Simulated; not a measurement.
A set of 12 reactions (silylene extrusion), with CCSD(T)/CBS values in kJ/mol:

| reaction | ΔE |
| --- | --- |
| `C[SiH2]C(C)=S` → `CC=S` + `C[SiH]` | 236.4 |
| `O[SiH2]B(F)F` → `OB(F)F` + `[SiH2]` | 165.0 |
| `O[SiH](O)O[Si](O)(F)F` → `O[Si](O)(F)F` + `O[Si]O` | 277.0 |
| `N[SiH2]N[SiH](N)O` → `N[SiH2]N` + `N[Si]O` | 225.0 |
| `C[Si](Cl)(Cl)c1ccccc1` → `Cl[Si]Cl` + `Cc1ccccc1` | 203.3 |
| `C[SiH](O)[SiH2]O` → `O[SiH3]` + `C[Si]O` | 170.6 |
| `O[SiH2]C#[C][GeH3]` → `C#[C][GeH3]` + `O[SiH]` | 227.3 |
| `Cl[Si](Cl)(I)I` → `Cl[Si]Cl` + I₂ | 299.1 |
| `O[SiH](F)[SiH2][SiH3]` → `O[Si]F` + `[SiH3][SiH3]` | 130.7 |
| `N[SiH2]N[SiH](N)O` → `N[SiH](N)O` + `N[SiH]` | 237.2 |
| `O/C=N/[SiH2]Cl` → `N=CO` + `[SiH]Cl` | 260.4 |
| `O[SiH2][CH2][ZnH]` → `O[CH2][ZnH]` + `[SiH2]` | 478.9 |

Program: an electronic-structure code. Geometries: PBE0-D4/def2-TZVP. ΔE: electronic, gas phase. CBS: MP2 limit from def2 TZ/QZ plus the TZ coupled-cluster correction, frozen cores. This one scheme is used for every species. DFT in def2-TZVPP. B3LYP here is the variant with VWN-RPA as its local correlation; programs differ in this. Elements past krypton have def2 core potentials. For Ge, I outer-core shells are correlated without core-valence functions, which leaves a few kJ/mol of doubt a bond. Scalar relativity is left out up to krypton. One conformer a species, not always the lowest.

Task: Give the mean, mean absolute and largest difference (level minus CCSD(T)/CBS, kJ/mol) for: PBE0-D4, B3LYP-D4, ωB97X-V, ωB97M-V, B2PLYP, PBE, r2SCAN, PBE0, B3LYP, HF/def2-QZVPP, MP2/def2-QZVPP, HF/CBS(def2), MP2/CBS(def2), CCSD/CBS(def2). (An estimate is asked.)

Result: the program gave:
```csv
level,mean,mean absolute,largest
PBE0-D4,6.7,7.0,17.6
B3LYP-D4,-9.3,9.3,-22.9
ωB97X-V,6.8,6.8,12.9
ωB97M-V,-9.2,9.2,-16.6
B2PLYP,-11.4,11.4,-20.5
PBE,-19.9,20.1,-36.9
r2SCAN,10.7,10.7,15.9
PBE0,-3.9,7.0,-14.7
B3LYP,-28.2,28.2,-52.8
HF/def2-QZVPP,-15.0,17.1,-32.5
MP2/def2-QZVPP,17.1,17.1,36.6
HF/CBS(def2),-15.0,17.2,-33.0
MP2/CBS(def2),19.5,19.5,39.8
CCSD/CBS(def2),-2.8,3.1,-5.9
```

The largest T1 diagnostic in the set is 0.016, for `O[SiH]` (customary mark 0.02).

CCSD(T)/CBS is a level of theory with its own doubt, and the functionals carry their triple-zeta basis error, so these figures describe this set and don't rank the functionals.

Wall times of runs on species here (2 to 18 atoms): PBE0-D4/def2-TZVPP single point (33 runs), 0.25 to 7.5 s each on 2 to 6 threads, plus one NVIDIA H100 GPU for 4 of the runs; wB97X-V/def2-TZVPP single point (33 runs), 0.7 to 11 s each on 2 to 6 threads, plus one NVIDIA H100 GPU for 4 of the runs; CCSD(T)/def2-QZVPP single point (14 runs), 2.1 s to 9.2 min each on 2 to 4 threads, plus one NVIDIA H100 GPU for 4 of the runs; PBE0-D4/def2-TZVP vibrational analysis (27 runs), 0.9 s to 3.3 min each on 2 to 4 threads, plus one NVIDIA H100 GPU for one of the runs. They ran on various AMD EPYC, Arm Neoverse and Intel Xeon processors (where recorded). Some hosts and some GPUs were shared with other jobs. The program was a development build.
